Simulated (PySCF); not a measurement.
These compounds are isomers of formula C6H5N.

A. `C=C=C/C=C/C#N`
B. `C/C=C/C#CC#N`
C. `C#C/C=C(\C)C#N`
D. `CC(C#N)=C1C=C1`

Spectrum 1. $^{13}$C{$^{1}$H} NMR (computed): δ 163.9 (CH), 113.2 (CH), 111.8 (C), 84.3 (C), 73.8 (C), 24.0 (CH3).

Spectrum 2. $^{13}$C{$^{1}$H} NMR (computed): δ 132.2 (C), 130.9 (CH), 124.4 (C), 105.4 (CH), 83.3 (C), 22.0 (CH3).

Spectrum 3. $^{13}$C{$^{1}$H} NMR (computed): δ 145.9 (CH), 143.9 (CH), 131.8 (C), 124.7 (C), 66.1 (C), 20.2 (CH3).

Spectrum 4. $^{13}$C{$^{1}$H} NMR (computed): δ 229.7 (C), 156.8 (CH), 123.4 (C), 103.4 (CH), 99.1 (CH), 81.2 (CH2).

All values are calculated (PySCF): coordinates at the GFN2-xTB level, NMR shieldings at PBE0/pcSseg-1/GIAO, J couplings at B3LYP/pcJ-1 (spin–dipole term left out of most H,H and C,H couplings). Equivalent nuclei averaged, single conformer, relativity neglected, in vacuum.

Scale: $^{13}$C against TMS (reference shieldings calculated alike). Shifts are as computed. Against solution values, carbons near 30 ppm lie about +3 ppm off and those near 130 ppm about +5 ppm. Of 1211 compounds with measured shifts, 218 miss one by over three times the rms of a fit or turn the order of signals round; such compounds aren't used in these exercises.

Which spectrum belongs to which compound?

Answers

1–B, 2–C, 3–D, 4–A.

- Spectrum 1 (B): 6 $^{13}$C signals; δC 163.9 is an alkene CH; δC 113.2 is an alkene CH.
- Spectrum 2 (C): 6 $^{13}$C signals; δC 132.2 is a fully substituted alkene carbon; δC 130.9 is an alkene CH.
- Spectrum 3 (D): 6 $^{13}$C signals; δC 145.9 is an alkene CH; δC 143.9 is an alkene CH.
- Spectrum 4 (A): 6 $^{13}$C signals; δC 229.7 is a central carbon of an allene; δC 156.8 is an alkene CH.

Wall-clock times with 12 atoms in the input: PBE0/pcSseg-1 NMR shielding (4 runs), 11 to 52 s each; B3LYP/pcJ-1 indirect spin-spin coupling (3 runs), 31 to 89 s each. They ran on one thread of various AMD EPYC, Arm Neoverse and Intel Xeon processors (where recorded). The times give a sense of scale, and aren't a controlled comparison. Some hosts were shared with other jobs.
